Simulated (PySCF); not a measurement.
C6H7F2O (doublet state).
Z-matrix (Å and degrees, GFN2-xTB geometry), rows numbered from 1:
```
C 
C   1  1.3794
C   2  1.3759  1  123.89
O   2  1.3834  1  114.48  3  -177.61
C   4  1.3486  2  119.07  1  -153.56
C   5  1.3316  4  121.48  2  -163.57
F   6  1.3569  5  117.88  4  -175.64
C   6  1.4941  5  126.94  4     4.05
F   8  1.3803  6  111.22  5    86.37
H   1  1.0729  2  120.39  3   179.46
H   1  1.0716  2  120.57  3     1.48
H   3  1.0723  2  119.62  1     2.73
H   3  1.0738  2  122.43  1  -174.88
H   5  1.0840  4  118.14  2    19.77
H   8  1.0939  6  110.61  5  -155.38
H   8  1.0938  6  110.30  5   -31.55
```

The hyperfine couplings belong to this conformer and change with its torsions.

The species is `[CH2]C(=C)O/C=C(/F)CF` [radical].

Theory: UKS B3LYP, pcH-1 on C F H O, non-relativistic, mean-field spin-orbit, GIAO (PySCF). Geometry: GFN2-xTB, one conformer, isolated molecule. A GFN2-xTB geometry isn't a minimum of the functional, and hyperfine couplings can be far from their values at a DFT geometry. The SCF solution wasn't tested for stability. ⟨S²⟩ is 0.778 where a pure state has 0.75.

Problem. The isotropic 13C couplings are +57.2, -53.3, +52.2, -2.2 MHz. Assign them to C1; C2; C3; C5.

Solution. 
```
site  a_iso (MHz)  ρ(0) (bohr⁻³)                 position  distance from C1 (Å)  spin population  largest |T| (MHz)
  C1        +57.2        +0.0509  largest spin population                  0.00            +0.72              108.9
  C2        -53.3        -0.0474           1 bond from C3                  1.38            -0.24               29.6
  C3        +52.2        +0.0464         a main spin site                  2.43            +0.65               99.1
  C5         -2.2        -0.0019          3 bonds from C3                  3.53            +0.01                0.9
```

Problem. Match the computed a_iso(19F) values -3.1, -1.0 MHz with the sites F7; F9.

Solution. 
```
site  a_iso (MHz)  ρ(0) (bohr⁻³)         position  distance from C1 (Å)  bound to  spin population there  largest |T| (MHz)
  F7         -1.0        -0.0002  5 bonds from C3                  5.81        C6                  -0.01                5.1
  F9         -3.1        -0.0007  6 bonds from C3                  5.53        C8                   0.00                2.1
```

ρ(0) is the spin density at the nucleus and T the dipolar tensor; entries for several nuclei are means. The Mulliken spin populations are largest on C1 (+0.72), C3 (+0.65) and C2 (-0.24). The angles at C1 add up to 360.0°, so it is planar; its axial dipolar tensor and the negative couplings of its protons fit spin in a p orbital normal to that plane. Main spin sites, with 60 % or more of the largest population: C1, C3; positions count bonds from the nearest.

Nuclei that the bonding pattern makes equivalent are averaged, as if the motion that swaps them (rotation, inversion, ring flip) were fast. H10 and H11 aren't averaged: C1 is flat or nearly so (angle sum 360°), and its turn about the short C1–C2 bond (1.38 Å) is taken as slow.

The PySCF run behind this (16 atoms in its input) took 69 s on one thread of Arm Neoverse V2, with a peak memory of 0.97 GiB. The host was shared with other jobs.
